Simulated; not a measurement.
Kinetic energies: the exact non-interacting value of the Kohn-Sham orbitals and orbital-free approximations, in hartree. Species: Lu3+ [Xe] 4f14; Am [Rn] 5f7 7s2; Mc [Rn] 5f14 6d10 7s2 7p3; Rg [Rn] 5f14 6d10 7s1; Te4+ [Kr] 4d10 5s2. All-electron calculation, non-relativistic Kohn-Sham, exchange-only LDA, spin-polarised, spherical densities, point nucleus. Program: a radial shooting solver on a logarithmic mesh with Libxc functionals. Every spin shell is full or empty, so the densities are truly spherical. Functionals are evaluated on that one density, not self-consistently.

| functional | Lu3+ | Am | Mc | Rg | Te4+ |
|---|---|---|---|---|---|
| exact | 13839.6 | 27679.9 | 43563.9 | 40057.0 | 6600.46 |
| Thomas-Fermi | 13166 | 26475 | 41776 | 38397 | 6254.6 |
| von Weizsacker | 5104.6 | 9242.7 | 13638 | 12689 | 2708.0 |
| TF + vW | 18271 | 35717 | 55415 | 51086 | 8962.6 |
| revAPBEK | 13857 | 27730 | 43632 | 40124 | 6619.4 |
| Perdew 92 | 13735 | 27504 | 43295 | 39810 | 6556.1 |
| Pearson | 13710 | 27465 | 43241 | 39759 | 6540.1 |
| LKT | 16137 | 31809 | 49611 | 45692 | 7847.6 |
| PG1 | 15631 | 30893 | 48260 | 44435 | 7579.6 |
| Ernzerhof | 13765 | 27554 | 43367 | 39877 | 6573.5 |

Time and hardware: 5 timed runs behind this took 0.28 to 0.47 s of wall time each (median 0.46 s), on one thread (processor not recorded).
